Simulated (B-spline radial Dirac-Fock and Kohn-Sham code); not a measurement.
Cm²⁺: non-radiative channels of the N4 vacancy

System: curium as Cm²⁺ in the configuration 1s2 2s2 2p6 3s2 3p6 3d10 4s2 4p6 4d10 4f14 5s2 5p6 5d10 5f8 6s2 6p6.

Calculated with a B-spline atomic structure program, using a relativistic independent-particle model: LDA orbitals of the hole state, radiative multipoles to third order, Auger rates from the Coulomb interaction with a continuum orbital, Dirac-Fock energies. Kinetic energies are configuration averages from the vacuum level; the two-hole energies are estimated from single-hole states.

```
transition  kinetic energy (eV)  width (meV)  share (%)
   N4-N6O1                 4.44          796       12.0
   N4-N7O1                18.44         57.5        0.9
   N4-N6O2                80.18          738       11.1
   N4-N7O2                93.89          112        1.7
   N4-N6O3                154.1          855       12.9
   N4-N6O4                268.0          846       12.7
   N4-N6O5                279.1          881       13.3
   N4-N7O4                281.7          900       13.6
   N4-N6P1                346.7          157        2.4
   N4-O1O4                368.5         79.2        1.2
   N4-N6P2                371.5          118        1.8
   N4-N6P3                384.5          119        1.8
   N4-O3O4                515.9          118        1.8
   N4-O4O4                628.6         76.7        1.2
   N4-O4O5                639.3          149        2.3
   N4-O4O7                759.0         59.2        0.9
```

Coster-Kronig rates are the weakest part of this model and often come out 1.5 to 2.5 times too large. Channels within a few eV of threshold rest on estimated energies and may be closed in reality. The listed channels hold 91 % of the non-radiative rate. Summed by principal shells, of 6.64 eV in all: NNO 82.0 %, NOO 10.6 %, NNP 6.6 %, NOP 0.8 %.
